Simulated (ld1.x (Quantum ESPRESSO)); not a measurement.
**Configuration tests for Am (Z = 95) (PAW)**

ld1.x (Quantum ESPRESSO) 7.5 input, shortened:

```
&input
   title='Am', zed=95., rel=2, dft='PBE', iswitch=3,
   config='[Rn] 5f7 6d0 7s1.75 7p0.25', rel_dist='average'
 /
 &inputp
   pseudotype=3, lpaw=.true., tm=.true., lloc=-1, rcloc=1.20,
   nlcc=.false.,
   which_augfun='BESSEL', rmatch_augfun=1.05
 /
8
6S  1  0   2.00   0.00  2.30  2.70  0.0
7S  2  0   1.75   0.00  2.30  2.70  0.0
6P  2  1   6.00   0.00  2.30  2.65  0.0
7P  3  1   0.25   0.00  2.30  2.65  0.0
6D  3  2   0.00   0.00  2.35  2.95  0.0
6D  3  2   0.00   1.15  2.35  2.95  0.0
5F  4  3   7.00   0.00  1.30  1.40  0.0
5F  4  3   0.00   4.00  1.30  1.40  0.0
 &test
   configts(1)='5f7 6s2 6p6 6d0 7s1.75 7p0.25'
 /
```

Open shells are filled in proportion to 2j + 1 (rel_dist='average').

Energies are relative to the spin-unpolarised reference configuration 5f7 6s2 6p6 6d0 7s1.75 7p0.25; without spin polarisation the order of configurations can differ from experiment. Not all tests gave a result: test run stopped at test 7 of 7 (negative rho). The frozen-core shift is the all-electron ΔE with the core orbitals held at their reference shape minus the fully relaxed ΔE.

Q: Give the all-electron excitation energy and the error of the potential for: 5f7 6s2 6p6 6d0 7s2 7p0; 5f7 6s2 6p6 6d0 7s1 7p0; 5f7 6s2 6p6 6d0 7s0 7p0; 5f7 6s2 6p6 6d0 7s0 7p2; 5f7 6s2 6p5 6d0 7s2 7p0; 5f7 6s2 6p6 6d0 7s0 7p1.

A:

| valence configuration | charge | ΔE all-electron (eV) | error AE − PS (meV) | frozen-core shift (meV) |
| --- | --- | --- | --- | --- |
| 5f7 6s2 6p6 6d0 7s2 7p0 | 0 | -0.730 | +0.3 | -0.1 |
| 5f7 6s2 6p6 6d0 7s1 7p0 | +1 | 5.683 | +11 | +0.1 |
| 5f7 6s2 6p6 6d0 7s0 7p0 | +2 | 17.570 | +91 | +0.4 |
| 5f7 6s2 6p6 6d0 7s0 7p2 | 0 | 5.512 | +2.3 | +0.1 |
| 5f7 6s2 6p5 6d0 7s2 7p0 | +1 | 27.826 | +13 | +1.5 |
| 5f7 6s2 6p6 6d0 7s0 7p1 | +1 | 9.594 | +15 | +0.3 |

Levels in the configuration 5f7 6s2 6p6 6d0 7s2 7p0:

```tsv
level	all-electron (eV)	pseudo (eV)
5f j=5/2	-3.096	-3.079
5f j=7/2	-1.944	-1.928
6s j=1/2	-50.570	-50.545
6p j=1/2	-30.969	-30.943
6p j=3/2	-20.380	-20.370
7s j=1/2	-3.895	-3.897
```

A variational frozen-core shift is positive and of second order in the change. This column holds negative values, so the frozen-core run of ld1.x carries numerical noise or an error of first order here, and the column gives no more than the rough size of the effect.

The ghost test of this file was not conclusive.

The calculation behind this needed 9.4 s of wall time on one thread (processor not recorded).
